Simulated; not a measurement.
Relaxation path of C3H9OSi (intended: SMILES CO[Si](C)C) (positions of Si3 and C5 exchanged). Method: PBE0/def2-TZVP, unrestricted as run.

```xyz
14

C      1.9913    -0.6268     0.2489
O      1.3064     0.0127    -0.7957
Si    -1.4183    -1.0847    -0.6673
C     -0.7286     1.7596     0.3941
C     -0.2705     0.4259    -0.8937
H      1.6404    -1.6561     0.3636
H      1.8495    -0.0960     1.1954
H      3.0527    -0.6336    -0.0033
H     -1.6922     2.2108     0.1807
H     -0.7847     1.3252     1.3930
H      0.0111     2.5564     0.4231
H     -1.4688    -1.3715     0.3840
H     -1.0591    -1.9454    -1.2263
H     -2.4291    -0.8765    -0.9966
```
Charge 0, spin multiplicity 2.

Energy above the end point at the optimiser's evaluations (trial steps that it rejected included):

(evaluation, kcal/mol): (1, 259.01); (2, 84.24); (4, 7.94); (5, 7.11); (6, 5.98); (8, 3.82); (9, 2.36); (10, 1.33); (12, 1.32); (13, 0.42); (14, 0.26); (15, 0.22); (17, 0.21); (18, 0.01); (19, 0.00); (21, 0.00); (22, 0.00); (23, 0.00); (25, 0.00); (26, 0.00)

Distances along the way (Å):

```tsv
evaluation	O2–Si3	Si3–C4	C5–H12	C5–H13
1	2.94	3.11	2.51	2.52
6	2.82	2.97	2.82	2.74
11	2.87	2.94	2.83	2.81
16	2.87	2.93	2.79	2.81
21	2.85	2.95	2.80	2.81
26	2.85	2.95	2.80	2.82
```

Outcome: it keeps the atom arrangement that the exchange gave it and relaxes to an isomer of the intended structure, SMILES CO[C](C)[SiH3]; minimum (C1). Another start of this set ends 49.4 kcal/mol lower at this level (the intended structure, SMILES CO[Si](C)C; C1). <S²> = 0.75.
